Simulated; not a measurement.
Input (PBE-QIDH/def2-TZVPD):

Input:
```yaml
crystal:
  periodic: [false, false, false]
  atoms:
    - {symbol: C, position_ang: [-0.47162423, 0.09897286, 0.04953549]}
    - {symbol: N, position_ang: [0.72987879, -0.15316896, -0.07666040]}
    - {symbol: H, position_ang: [-1.32838249, -0.67059574, 0.14103533]}
    - {symbol: H, position_ang: [-0.95102367, 1.14894128, 0.09837455]}
basis:
  gaussian:
    orbitals: def2-TZVPD
hamiltonian:
  xc: {name: PBE-QIDH}
total_charge: -1
magnetization: {spin_polarized: false}
correlation: {electrons: outside_noble_gas}
```

End of the output:

```
WARN dft: RAYON_NUM_THREADS=1 ignored (pool sized by the plan → 1); use --threads N
Functional definition: PBE-QIDH
integrals: 0.04 GiB planned
622 factors; integrals over basis functions are off by at most 1.1e-3 eV
mean field: 0.22 GiB planned
mean field evaluation 1: about -2550.2881 eV, gradient 1.6e1 eV
mean field evaluation 2: about -2550.2888 eV, gradient 1.6e1 eV
mean field evaluation 4: about -2551.0406 eV, gradient 2.3e0 eV
mean field evaluation 8: about -2551.0640 eV, gradient 1.1e-1 eV
mean field evaluation 16: about -2551.0641 eV, gradient 9.7e-6 eV
mean field -2551.06412818 eV, -93.7498775372 hartree, gradient 9.7e-6 eV, S^2 0.000000; 0 other end points of the search recorded, 0 dependent functions left out
2 core orbitals not correlated
reference -2551.06413793 eV, -93.7498778956 hartree; 6, 6 occupied and 84, 84 virtual orbitals, 622 factors
second order -11.71878246 eV of doubles, -0.00000000 eV of singles
Total energy: -2554.97039875 eV, -93.8934303329 hartree
```
